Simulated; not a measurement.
One change: `CC[O][SnH3]` becomes `CCOCN`.

PBE0-D4/def2-TZVP geometries, multiplicity 1. Each molecule was computed in one conformer, which needn't be the lowest.

Elements past krypton have def2 core potentials.

```
                                      property  `CC[O][SnH3]`
             HOMO energy (PBE/def2-TZVPP) / eV          -5.91
          HOMO–LUMO gap (PBE0/def2-TZVPP) / eV           7.09
size of the dipole moment (PBE/def2-TZVPP) / D           1.16
         LUMO energy (ωB97M-V/def2-TZVPP) / eV           1.10
       HOMO–LUMO gap (ωB97M-V/def2-TZVPP) / eV          10.93
             LUMO energy (PBE/def2-TZVPP) / eV          -1.13
```

(1) Give the same properties after the change, and the shifts. (Best estimate.)

Results:

(1) The program gave:
```csv
property,`CCOCN`,shift
HOMO energy (PBE/def2-TZVPP) / eV,-5.78,0.13
HOMO–LUMO gap (PBE0/def2-TZVPP) / eV,8.63,1.54
size of the dipole moment (PBE/def2-TZVPP) / D,0.73,-0.43
LUMO energy (ωB97M-V/def2-TZVPP) / eV,2.65,1.55
HOMO–LUMO gap (ωB97M-V/def2-TZVPP) / eV,12.46,1.53
LUMO energy (PBE/def2-TZVPP) / eV,0.43,1.56
```

With PBE0 the HOMO rises by 0.07 eV and the LUMO rises by 1.60 eV, so the gap widens by about 1.53 eV. PBE moves the HOMO by 0.13 eV and ωB97M-V by 0.02 eV. Dipoles are sizes alone; their direction can turn.

Positive LUMOs are unbound, so they and the gaps depend on the basis.

Wall-clock times of runs on species here (12 to 14 atoms): PBE0-D4/def2-TZVPP single point (2 runs), 3.2 to 4.1 s each; B97M-V/def2-TZVPP single point, 12 s; wB97M-V/def2-TZVPP single point (2 runs), 12 to 13 s each; PBE0-D4/def2-TZVP relaxation (2 runs), 19 to 25 s each; PBE0-D4/def2-TZVP vibrational analysis, 2.9 min. They ran on 4 threads of Arm Neoverse V1. The hosts were shared, so the times are rough. The program was a development build.
